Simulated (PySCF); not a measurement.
Variants of one PySCF input: ZnP⁺

Base input, run as `OMP_NUM_THREADS=1 python input.py` with PySCF 2.14:

```python
from pyscf import gto, dft

mol = gto.M(
    atom='Zn 0 0 0; P 0 0 2.355',
    basis='def2-svp',
    charge=1,
    spin=2,
    verbose=4,
)
mf = dft.UKS(mol, xc='pw6b95')
mf.kernel()
mf.dip_moment()
print('orbital energies (hartree):', [e[max(0, n-3):n+3].round(4) for e, n in zip(mf.mo_energy, mol.nelec)])
```

Base result: E(SCF) = -2121.221599 Eh, 11 cycles, ⟨S²⟩ = 2.031. The bond length is a typed value, not an optimised one. The dipole of an ion depends on the origin. No search for the lowest solution was made.

Hardware: Arm Neoverse N1, 1 thread, shared host. Wall time 8.5 s.

Each row names what differs from the base; energies in brackets are changes from the base.

```tsv
change	result	wall time (s)
level shift (hartree): none → 5 [unsound on purpose]	not converged: SCF after 50 cycles	28
basis set: def2-svp → 6-31g*	E(SCF) = -2121.227458 Eh (-0.1594 eV), 11 cycles, ⟨S²⟩ = 2.032	9.2
PCM solvent, dielectric constant: none → 2.27	E(SCF) = -2121.305005 Eh (-2.2696 eV), 11 cycles, ⟨S²⟩ = 2.021	11
step after the SCF: none → mp2; SCF type: UKS → UHF; functional: pw6b95 → none (Hartree–Fock); frozen orbitals: default → 0 [spin-contaminated]	E(SCF) = -2117.902813 Eh, E(MP2) − E(SCF) = -0.42015 Eh, ⟨S²⟩ = 2.381	2
spin (2S): 2 → 0 [an earlier cycle lay lower, so not the lowest solution of its kind]	E(SCF) = -2121.168459 Eh (+1.4460 eV), 12 cycles	8.9
geometry: bond 2.355 → bond 2.284	E(SCF) = -2121.221303 Eh (+0.0081 eV), 11 cycles, ⟨S²⟩ = 2.025	8.3
geometry: bond 2.355 → bond 2.52	E(SCF) = -2121.218372 Eh (+0.0878 eV), 12 cycles, ⟨S²⟩ = 2.053	8.7
smearing width (hartree): none → 0.001 [smearing does not keep the typed spin]	E(SCF) = -2121.141415 Eh (+2.1819 eV), 14 cycles	10
basis set: def2-svp → def2-svpd	E(SCF) = -2121.227556 Eh (-0.1621 eV), 11 cycles, ⟨S²⟩ = 2.031	10
step after the SCF: none → gradient	E(SCF) = -2121.221599 Eh (+0.0000 eV), 11 cycles, ⟨S²⟩ = 2.031, gradient on the second atom 0.0025 Eh/bohr	11
level shift (hartree): none → -0.2 [unsound on purpose] [may be another electronic state]	not converged: SCF after 50 cycles	28
convergence threshold: default → 1e-13	E(SCF) = -2121.221599 Eh (+0.0000 eV), 33 cycles, ⟨S²⟩ = 2.031	20
smearing width (hartree): none → 0.2 [unsound on purpose] [smearing does not keep the typed spin]	E(SCF) = -2119.930758 Eh (+35.1256 eV)	23
functional: pw6b95 → mn15	E(SCF) = -2120.136410 Eh, 12 cycles, ⟨S²⟩ = 2.125	8.9
charge: 1 → 3	not converged: SCF after 50 cycles	28
functional: pw6b95 → pbe	E(SCF) = -2119.594282 Eh, 11 cycles, ⟨S²⟩ = 2.020	5
geometry: bond 2.355 → bond 7.065	not converged: SCF after 50 cycles	28
```

**Question.** Order these changes by how far they move the SCF energy from the base, largest first: (1) PCM solvent, dielectric constant: none → 2.27; (2) convergence threshold: default → 1e-13; (3) geometry: bond 2.355 → bond 2.284; (4) geometry: bond 2.355 → bond 2.52.

**Answer.** (1) -2.2696 eV, (4) +0.0878 eV, (3) +0.0081 eV, (2) +0.0000 eV.
